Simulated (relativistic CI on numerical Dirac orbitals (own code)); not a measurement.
Radial parameters of Ra⁶⁹⁺

Calculated at this level of theory: Dirac-Coulomb-Breit CI, separate exchange-only KLI orbitals for each configuration, model QED, unscaled Slater integrals (own radial code, finite nucleus).

Slater integrals F^k, G^k are unscaled and averaged over j, outside the closed core [Ne]; ζ comes from projecting the Hamiltonian with its Breit term on Σ l·s of the shell.

- 3s²3p⁶3d: ζ(3d) = 558590 cm⁻¹; <r>(3d) = 0.1336, <r^2>(3d) = 0.02063 (bohr units).
- 3s²3p⁵3d²: ζ(3p) = 4.3034e+06, F^2(3d,3d) = 766820, F^4(3d,3d) = 496210, F^2(3p,3d) = 658330, G^1(3p,3d) = 689180, G^3(3p,3d) = 462840, ζ(3d) = 555220 cm⁻¹; <r>(3p) = 0.1488, <r^2>(3p) = 0.02577, <r>(3d) = 0.1337, <r^2>(3d) = 0.02066 (bohr units).
- 3s3p⁶3d²: F^2(3d,3d) = 766550, F^4(3d,3d) = 496030, G^2(3s,3d) = 547390, ζ(3d) = 557250 cm⁻¹; <r>(3s) = 0.1488, <r^2>(3s) = 0.02543, <r>(3d) = 0.1338, <r^2>(3d) = 0.02068 (bohr units).

(1) Give the Racah parameters of the d shell in 3s²3p⁵3d².

Averages of the first 10 configurations, taken without configuration mixing, which lowers the lowest level and can move excited configurations by several eV; other configurations of the list can lie among them:

| Configuration | Parity | States | Average energy above the lowest level (eV) |
| --- | --- | --- | --- |
| 3s²3p⁶3d | even | 10 | 104.9 |
| 3s²3p⁵3d² | odd | 270 | 815.2 |
| 3s3p⁶3d² | even | 90 | 1641.6 |
| 3s²3p⁶4s | even | 2 | 3200.4 |
| 3s²3p⁶4p | odd | 6 | 3519.7 |
| 3s²3p⁶4d | even | 10 | 3810.5 |
| 3s²3p⁵3d4s | odd | 120 | 3897.7 |
| 3s²3p⁶4f | odd | 14 | 3980.9 |
| 3s²3p⁵3d4p | even | 360 | 4217.4 |
| 3p⁶3d³ | even | 120 | 3192.9 |

Answers

(1) B = F²/49 − 5F⁴/441 = 10023 cm⁻¹ and C = 35F⁴/441 = 39382 cm⁻¹.

Time and hardware: the run behind this took 0.43 s of wall time on one thread of Arm Neoverse V2. The host was shared, so the time is rough.
